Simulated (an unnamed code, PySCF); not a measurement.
C3H10BFN2 (SMILES CNB(F)N(C)C), singlet, at a GFN2-xTB geometry. Base run: PySCF with CASSCF(2,3)/STO-3G.

Input for PySCF:
```python
from pyscf import gto, scf, mcscf
import numpy

mol = gto.M(
    atom='''
B     0.071231   -0.345830    0.021022
F     0.593917   -1.311515    0.813626
N    -0.411186   -0.746670   -1.235225
C    -0.397526   -2.096560   -1.752425
H    -0.812646   -0.083228   -1.875788
H     0.191158   -2.157206   -2.673064
H    -1.413076   -2.444611   -1.965311
H     0.047955   -2.752384   -1.008989
N     0.058720    0.968296    0.526304
C     0.578407    1.293492    1.836312
C    -0.452225    2.128618   -0.160650
H     1.396194    2.017885    1.755039
H    -0.207121    1.730646    2.462386
H     0.951098    0.393561    2.315631
H    -1.262588    2.589476    0.415826
H     0.338618    2.876338   -0.290591
H    -0.835682    1.857627   -1.139860
''',
    basis='sto-3g',
    charge=0,
    spin=0,
    verbose=4,
)

mf = scf.RHF(mol)
mf.kernel()
mc = mcscf.CASSCF(mf, 3, 2)
mc.fix_spin_(ss=0.0)
mc.kernel()
occ = numpy.linalg.eigvalsh(mc.fcisolver.make_rdm1(mc.ci, mc.ncas, mc.nelecas))[::-1]
ss = mc.fcisolver.spin_square(mc.ci, mc.ncas, mc.nelecas)[0]
print('natural occupations', occ.round(4), ' <S^2>', round(ss, 4))
```

Programs used: unnamed code, PySCF; a row that names a program was run with it.

Variants of this job, named by their change:

```csv
change,ΔE vs base (mEh),natural occupations,<S^2> of the state,outcome
base,0.000,1.99 0.01 0.00,0.00,converged
"active space = 6 electrons, 6 orbitals",…,…,0.00,converged
start = MP2 natural orbitals,-9.043,1.98 0.02 0.00,0.00,converged
"active space = 8 electrons, 9 orbitals",-,-,-,not converged
solver = newton,0.000,1.99 0.01 0.00,0.00,converged
"active space = 4 electrons, 5 orbitals",…,…,0.00,converged
"active space = 6 electrons, 4 orbitals",-,-,-,not converged
state_average = 2 states,9.367,-,-,converged
orbitals = fixed (CASCI),3.292,2.00 0.00 0.00,0.00,converged
code = unnamed,-10.277,-,-,converged
orbitals = fixed (CASCI); correction = SC-NEVPT2,-299.2,2.00 0.00 0.00,0.00,converged
```

### Question
Some entries are withheld; supply them.

### Answer

- active space = 6 electrons, 6 orbitals, ΔE vs base (mEh): -22.639
- active space = 6 electrons, 6 orbitals, natural occupations: 1.99 1.99 1.98 0.02 0.01 0.00
- active space = 4 electrons, 5 orbitals, ΔE vs base (mEh): -13.476
- active space = 4 electrons, 5 orbitals, natural occupations: 1.99 1.99 0.01 0.01 0.00

Active orbitals are taken around the Fermi level unless the row says otherwise; CASSCF can end in different local minima, and two programs can end on different orbitals. State-averaged rows give the lowest state.
